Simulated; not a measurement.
The numbers below are computed, except where a source is named.
All-electron atom: Pu+ in [Rn] 5f6 7s1. Code: a radial shooting solver on a logarithmic mesh with Libxc functionals. Model: Dirac Kohn-Sham, PBE, spin-unpolarised, spherical densities, finite nucleus; open shells are shared between the two j in proportion to 2j + 1; Fermi nuclear charge, rms radius 5.8948 fm.

Normalised radial functions P(r) = r R(r) (large component), r in bohr:

r	5f7/2
0.0006259	0.0000
0.001012	0.0000
0.001622	0.0000
0.002621	0.0000
0.004235	0.0000
0.00679	0.0000
0.01097	0.0002
0.01773	0.0009
0.02843	0.0047
0.04595	0.0218
0.07425	0.0826
0.119	0.2298
0.1924	0.4169
0.3109	0.3298
0.4984	-0.2404
0.8055	-0.8160
1.302	-0.8088
2.087	-0.4748
3.373	-0.1889
5.451	-0.0483
8.738	-0.0057

5f7/2: eigenvalue -7.577 eV, 1 radial node at r = 0.422 bohr, <r> = 1.45 bohr, 90 % of the charge inside 2.41 bohr.

Time and hardware: the run behind this took 0.24 s on one thread (processor not recorded).
